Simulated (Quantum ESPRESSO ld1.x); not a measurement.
The numbers below are computed, except where a source is named.
Ra7+, configuration [Hg] 6p1. Level of theory: scalar-relativistic Kohn-Sham, LDA (Slater exchange, Perdew-Zunger correlation), spin-polarised, spherical densities, point nucleus; open shells are filled with parallel spins first (ld1.x of Quantum ESPRESSO 7.5).

Unscreened Slater integrals over Kohn-Sham orbitals (cm^-1). They are taken over the spin-up orbitals. Empty in this configuration: 5f, 7s.

\begin{tabular}{lr}
integral & value \\ \hline
F0(7s,7s) & 69547 \\
F0(7s,5f) & 84267 \\
G3(7s,5f) & 8453.1 \\
F0(7s,6p) & 80883 \\
G1(7s,6p) & 9844.4 \\
F0(7s,6s) & 83374 \\
G0(7s,6s) & 5477.8 \\
F0(5f,5f) & 134880 \\
F2(5f,5f) & 69478 \\
F4(5f,5f) & 45733 \\
F6(5f,5f) & 33647 \\
F0(5f,6p) & 118900 \\
F2(5f,6p) & 58341 \\
G2(5f,6p) & 42457 \\
G4(5f,6p) & 31543 \\
F0(5f,6s) & 130040 \\
G3(5f,6s) & 46545 \\
F0(6p,6p) & 109950 \\
F2(6p,6p) & 60934 \\
F0(6p,6s) & 117180 \\
G1(6p,6s) & 75469 \\
F0(6s,6s) & 127060 \\
\end{tabular}

Derived for the open shells (J is the average intra-shell exchange parameter used in DFT+U). 6p: J = F2/5 = 12190 cm^-1.

Time and hardware: the run behind this took 1.1 s (wall time) on one thread (processor not recorded).
